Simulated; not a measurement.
Reactions of AlCl2H3Si (`[SiH3][Al]([Cl])[Cl]`).

Isolated molecules relaxed with PBE0-D4/def2-TZVP; ΔE leaves out vibrations. CBS: MP2 limit from def2 TZ/QZ plus the TZ coupled-cluster correction, frozen cores. This one scheme is used for every species. Functionals use def2-TZVPP. For Br, Ga, Se outer-core shells are correlated without core-valence functions, which leaves a few kJ/mol of doubt a bond. Scalar relativity is left out up to krypton. One conformer a species, not always the lowest.

```csv
reaction,CCSD(T)/CBS(def2) (kcal/mol)
`[SiH3][Al]([Cl])[Cl]` + `F[SiH2]P` → `F[SiH2]P[SiH3]` + `[Cl][AlH][Cl]`,?
`[SiH3][Al]([Cl])[Cl]` + `[SiH3]OCS` → `[SiH3]OC([SiH3])S` + `[Cl][AlH][Cl]`,3.9
`[SiH3][Al]([Cl])[Cl]` + `C[O][Ga]([OH])[Br]` → `C[O][Ga]([Br])[O][SiH3]` + `[Cl][AlH][Cl]`,-20.7
`[SiH3][Al]([Cl])[Cl]` + `O[SiH3]` → `[SiH3][O][Al]([Cl])[Cl]` + SiH₄,?
`[SiH3][Al]([Cl])[Cl]` + CH₃NH₂ → `C[NH][Al]([Cl])[Cl]` + SiH₄,-20.3
`[SiH3][Al]([Cl])[Cl]` + `C=NC=N` → `C=N/C=N/[SiH3]` + `[Cl][AlH][Cl]`,-6.3
`[SiH3][Al]([Cl])[Cl]` + `C#N` → `N#[C][Al]([Cl])[Cl]` + SiH₄,-11.3
`[SiH3][Al]([Cl])[Cl]` + `C=C(N)S` → `C=C(N)S[SiH3]` + `[Cl][AlH][Cl]`,?
`[SiH3][Al]([Cl])[Cl]` + H₂Se → `[Cl][Al]([Cl])[SeH]` + SiH₄,-26.3
`[SiH3][Al]([Cl])[Cl]` + `NC(N)O` → `NC(O)N[SiH3]` + `[Cl][AlH][Cl]`,-8.2
```

(1) Fill in the missing values. (Best estimate.)

Largest T1 diagnostic: 0.015, for `C=N/C=N/[SiH3]`.

## Answers

(1) The program gave: `[SiH3][Al]([Cl])[Cl]` + `F[SiH2]P` → `F[SiH2]P[SiH3]` + `[Cl][AlH][Cl]`: -4.0 kcal/mol; `[SiH3][Al]([Cl])[Cl]` + `O[SiH3]` → `[SiH3][O][Al]([Cl])[Cl]` + SiH₄: -34.9 kcal/mol; `[SiH3][Al]([Cl])[Cl]` + `C=C(N)S` → `C=C(N)S[SiH3]` + `[Cl][AlH][Cl]`: -12.0 kcal/mol.

Wall-clock times of runs on species here (3 to 13 atoms): PBE0-D4/def2-TZVPP single point (23 runs), 0.3 to 11 s each on 2 to 4 threads, plus one NVIDIA H100 GPU for one of the runs; PBE0-D4/def2-TZVP vibrational analysis (20 runs), 3.6 s to 9.2 min each on 2 to 4 threads, plus one NVIDIA H100 GPU for 2 of the runs. They ran on various AMD EPYC, Arm Neoverse and Intel Xeon processors (where recorded). Some hosts and some GPUs were shared, so the times are rough. The program was a development build.
